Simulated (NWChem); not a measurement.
```tsv
	SMILES	formula	geometry optimised at
A	[OH][Cr]([F])(=[S])=[S]	CrHS2OF	PBE-D3(BJ)/def2-SVP
B	[NH2][AlH][NH2]	AlN2H5	PBE0/def2-SVP
C	[SiH](F)(Cl)C=C	C2H4ClFSi	PBE0/def2-SVP
D	F[SiH]1OC(=O)O1	CHFO3Si	PBE-D3(BJ)/def2-SVP
```

Question: Rank by dipole moment, lowest first, as NWChem gives it at LC-wPBE (HJS exchange hole, range parameter 0.4 per bohr)/6-31G*. Flexible species stand in one conformer each, which need not be the lowest.

Answer: B (1.35 D), A (2.00 D), C (2.83 D), D (3.90 D)
